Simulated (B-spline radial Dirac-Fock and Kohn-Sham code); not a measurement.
**Ac⁴⁺: input and output of one calculation**

ΔSCF core binding energies without Breit or QED terms, calculated with a radial B-spline solver.

Input (task.json):

```json
{"items": [{"Z": 89, "q": 4, "cfg": [[1, 0, 2], [2, 0, 2], [2, 1, 6], [3, 0, 2], [3, 1, 6], [3, 2, 10], [4, 0, 2], [4, 1, 6], [4, 2, 10], [4, 3, 14], [5, 0, 2], [5, 1, 6], [5, 2, 10], [6, 0, 2], [6, 1, 5]], "A": 227, "rrms": 5.6697, "do": "settings", "holes": ["K", "L3", "M5"],
  "settings": [{"rel": "dirac", "method": "hf", "nuc": "fermi", "radius_factor": 1.0, "rmax": 45.0, "h": 0.3, "order": 8, "points": 10, "c_factor": 1.0, "maxit": 60, "damp": 0.5, "ndamp": 3, "tol": 0.0001}]}]}
```

Command: `python xray2_run.py task.json out`

Ground-state iterations:

```
iter   energy (Ha)        error
   1   -25755.22786057  3.09e+00
   2   -25759.17558245  1.51e-01
   3   -25759.36326352  5.20e-02
   4   -25759.38734272  2.28e-02
   5   -25759.39133864  5.05e-03
   6   -25759.39157001  7.12e-04
   7   -25759.39157414  3.11e-04
   8   -25759.39157494  1.96e-05
```

The ground state converged in 8 iterations, with total energy -25759.39157 Ha, virial ratio 1.83175 and highest orbital energy -55.61 eV. ΔSCF binding energies: K (1s) 107451.9 eV, L3 (2p3/2) 15966.9 eV, M5 (3d5/2) 3270.5 eV.
